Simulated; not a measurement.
Results of a calculation; reference values are marked as such.
Es, 99 electrons, occupied as [Rn] 5f11 7s2. Level of theory: Dirac Kohn-Sham, PBE, spin-unpolarised, spherical densities, finite nucleus; open shells fill j = l - 1/2 first; Fermi nuclear charge, rms radius 5.85 fm (estimated from 0.836 A^(1/3) + 0.57 fm) (a radial shooting solver on a logarithmic mesh with Libxc functionals).

Normalised radial functions P(r) = r R(r) (large component), r in bohr:

r,5f5/2,7s1/2
0.0005966,0.0000,0.0176
0.0009642,0.0000,0.0235
0.001571,0.0000,0.0304
0.002538,0.0000,0.0371
0.004102,0.0000,0.0407
0.006683,0.0001,0.0359
0.0108,0.0003,0.0154
0.01745,0.0017,-0.0227
0.02843,0.0085,-0.0579
0.04595,0.0364,-0.0351
0.07426,0.1288,0.0572
0.121,0.3385,0.0562
0.1955,0.5283,-0.1013
0.3159,0.2557,0.0016
0.5147,-0.5652,0.1500
0.8318,-1.0132,-0.1839
1.344,-0.7325,-0.1347
2.19,-0.3126,0.3855
3.539,-0.0919,0.5630
5.719,-0.0173,0.3053
9.316,-0.0014,0.0595

5f5/2: eigenvalue -5.281 eV, 1 radial node at r = 0.374 bohr, <r> = 1.14 bohr, 90 % of the charge inside 1.85 bohr. 7s1/2: eigenvalue -4.013 eV, 6 radial nodes at r = 0.0134, 0.0562, 0.145, 0.315, 0.660, 1.54 bohr, <r> = 3.90 bohr, 90 % of the charge inside 5.81 bohr.

Timing: the run behind this took 0.22 s (wall time) on one thread (processor not recorded).
